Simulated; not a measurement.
## CH4AlGaGe: where a starting geometry ends

The starting geometry of this gas-phase singlet was optimised with GFN2-xTB.

```xyz
8

C     0.4513   -1.1775   -0.7163
Al   -1.4965   -1.1466   -0.5198
Ga    0.7654   -3.3301   -0.5221
Ge    0.4148   -0.0019    0.8757
H    -1.9967   -2.2450    0.5111
H    -2.6571   -0.4168   -1.2619
H     1.0732   -0.8077   -1.5492
H     1.5451    1.0607    0.3485
```

**Question.** Predict what becomes of its bonds when it is optimised with B3LYP-D3(BJ)/def2-SVP.

**Answer.** A bond breaks, giving a structure given below by its coordinates. Contacts that open: Al2–Ge4 (2.63 → 3.14 Å).

The energy falls by 0.24 eV over 12 steps:

| step | E − E(last) (eV) |
| --- | --- |
| 1 | 0.238 |
| 2 | 0.099 |
| 3 | 0.080 |
| 5 | 0.044 |
| 6 | 0.026 |
| 7 | 0.011 |
| 8 | 0.009 |
| 10 | 0.000 |
| 11 | 0.000 |
| 12 | 0.000 |

Final geometry (Å):

```xyz
8

C     0.2656   -1.1258   -0.5265
Al   -1.6719   -1.2865   -0.5081
Ga    1.1853   -2.9707   -0.7909
Ge    0.7513   -0.1085    1.1100
H    -2.3731   -1.9742    0.7369
H    -2.5300   -0.7732   -1.7408
H     0.6776   -0.6690   -1.4507
H     1.7946    0.8430    0.3362
```

Frequencies at the end are all real (lowest 92 cm⁻¹). Run with an electronic-structure code, 62 s on 2 threads of Intel(R) Xeon(R) Platinum 8259CL CPU @ 2.50GHz (Skylake/Cascade Lake), with other jobs on the host.
